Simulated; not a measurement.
Kinetic energies: the exact non-interacting value of the Kohn-Sham orbitals and orbital-free approximations, in hartree. Species: Ac3+ [Rn]; Zr17+ [Ar] 3d5; Og [Rn] 5f14 6d10 7s2 7p6. Method: non-relativistic Kohn-Sham, LDA (Slater exchange, Perdew-Wang correlation), spin-polarised, spherical densities, point nucleus; computed with a radial shooting solver on a logarithmic mesh with Libxc functionals. Every spin shell is full or empty, so the densities are truly spherical. Functionals are evaluated on that one density, not self-consistently.

functional         Ac3+    Zr17+       Og
exact           23708.4  3391.45  46306.8
Thomas-Fermi      22654   3188.0    44418
von Weizsacker   8092.4   1600.9    14373
TF + vW/9         23553   3365.9    46015
LC94              23717   3390.8    46319
APBEK             23722   3393.1    46323
Thakkar           23520   3373.5    45893
Pearson           23520   3351.0    45962
LKT               27332   4150.5    52669
PG1               26530   3994.3    51246
DePristo-Kress    23664   3387.4    46206
Ernzerhof         23600   3379.9    46094

Timing: 3 timed runs behind this took 0.14 to 0.39 s of wall time each, on one thread (processor not recorded).
